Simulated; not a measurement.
Species: CH$_{3}$ClSi, charge 0, singlet. This is a silylene with a singlet ground state; no result for the triplet is given here. CH3ClSi (SMILES C[Si]Cl).
B3LYP-D3(BJ)/def2-TZVP minimum from the program:
```
C
H 1 1.0922
H 1 1.0951 2 108.92
H 1 1.0951 2 108.92 3 -116.10
Si 1 1.8952 2 111.44 3 121.95
Cl 5 2.1104 1 98.41 2 -180.00
```
Charge 0, spin multiplicity 1.

Total energies in cc-pV(D+d)Z, 18 correlated electrons, 11 frozen orbitals. Open shells are spin-unrestricted; no spin-orbit coupling. Cores are frozen in correlated methods. No relativity. The restricted determinant of CH3ClSi (C[Si]Cl, singlet) is unstable towards broken spin symmetry in at least one set run.

```tsv
method	program	energy (Eh)	minus CCSDT(Q) (mEh)
HF	unnamed code	-788.06894	420.30
MP2	unnamed code	-788.43162	57.62
CCSD	unnamed code	-788.47572	13.52
CCSD(T)	unnamed code	-788.48726	1.98
CCSDT(Q)	unnamed code	-788.48924	0.00
```

Rough core times of the program's runs on a shared machine: CCSD(T) under 20 s, CCSDT(Q) 4 min.
